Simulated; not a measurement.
input.yaml

```yaml
crystal:
  lattice:
    - [8.862095, 0.0, 0.0]
    - [0.0, 8.862095, 0.0]
    - [0.0, 0.0, 8.862095]
  atoms:
    - { symbol: S, position: [0.2605338, 0.2100686, 0.0896099] }
    - { symbol: O, position: [0.3886139, 0.1151929, 0.138197] }
    - { symbol: O, position: [0.217707, 0.3437229, 0.1794376] }
    - { symbol: S, position: [0.9064472, 0.3171741, 0.1492843] }
    - { symbol: O, position: [0.858232, 0.2263038, 0.280374] }
    - { symbol: O, position: [0.8098602, 0.4414811, 0.0946462] }
    - { symbol: S, position: [0.9870368, 0.8387755, 0.6048726] }
    - { symbol: O, position: [0.8982597, 0.8679043, 0.4668989] }
    - { symbol: O, position: [1.013165, 0.6820223, 0.6549961] }
    - { symbol: S, position: [0.6259402, 0.3046917, 0.493785] }
    - { symbol: O, position: [0.6348383, 0.470815, 0.5032983] }
    - { symbol: O, position: [0.7173332, 0.210821, 0.596752] }
    - { symbol: S, position: [0.5537927, 0.6963206, 0.1754044] }
    - { symbol: O, position: [0.6116785, 0.8061982, 0.0643063] }
    - { symbol: O, position: [0.4800008, 0.5564617, 0.1228605] }
    - { symbol: S, position: [0.2675913, 0.460182, 0.7532641] }
    - { symbol: C, position: [0.1749123, 0.537483, 0.8815853] }
    - { symbol: S, position: [0.0822333, 0.614784, 1.0099065] }
    - { symbol: S, position: [0.5517639, 0.9337143, 0.6107751] }
    - { symbol: C, position: [0.4245476, 0.8692664, 0.5073649] }
    - { symbol: S, position: [0.2973314, 0.8048185, 0.4039547] }
    - { symbol: S, position: [0.0810083, 0.1840967, 0.8352873] }
    - { symbol: C, position: [0.0331088, 0.2332657, 0.6730554] }
    - { symbol: S, position: [-0.0147907, 0.2824348, 0.5108234] }
    - { symbol: S, position: [0.3018612, 0.256714, 0.4292469] }
    - { symbol: C, position: [0.3720684, 0.2218243, 0.5869962] }
    - { symbol: S, position: [0.4422756, 0.1869347, 0.7447455] }
    - { symbol: S, position: [0.8218362, 0.4740493, 0.7205304] }
    - { symbol: C, position: [0.854896, 0.5279428, 0.5561111] }
    - { symbol: S, position: [0.8879558, 0.5818364, 0.3916918] }
basis:
  ecutwfc: 420.0
kpoints:
  mp_grid: { grid: [1, 1, 1] }
hamiltonian:
  xc: pbe
  dispersion: d3bj
scf:
  occupations: { method: fermi_dirac, width: 0.02 }
  lower_state_search: "off"
relax:
  f_tol: 0.3
  max_steps: 15
  adjacent_minimum: "off"
output:
  write_density: true
  write_potential: true
  elf: true
  volumetric_format: npy
```

Run as:

```bash
$ dft run input.yaml --threads 1 --pin off --max-ram 3072MiB --backend cpu --events-out ev --progress --plain --runs-dir out
```

Hardware: 1 thread of Arm Neoverse V1, on a shared host.

Problem. Roughly how long does this run take, and how much memory?

Solution. 100 s, with a peak of 0.58 GiB, for 15 ionic steps.
